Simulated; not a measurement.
Ne, configuration [Ne].

All-electron calculation, non-relativistic Kohn-Sham, exchange-only PBE, spin-polarised, spherical densities, point nucleus. Program: a radial shooting solver on a logarithmic mesh with Libxc functionals.

Energy parts (eV):
part                 energy
total             -3497.211
kinetic            3497.211
electron-nucleus  -8454.819
Hartree            1787.163
exchange           -326.765

Orbitals (lengths in bohr, moments of r in powers of bohr; r(max) is where P^2 peaks):
| orbital | occ. | eigenvalue (eV) | <r^4> | r(max) |
|---|---|---|---|---|
| 1s | 2 | -829.3419 | 0.002971 | 0.1028 |
| 2s | 2 | -35.1961 | 2.022 | 0.6815 |
| 2p | 6 | -12.3956 | 5.149 | 0.6202 |

The highest occupied level is 2p at -12.396 eV. The density falls to 0.001 e/bohr^3 at r = 3.02 bohr. The electron density at the nucleus is 622.5 e/bohr^3.

Cost: the run behind this needed 0.09 s on one thread (processor not recorded).
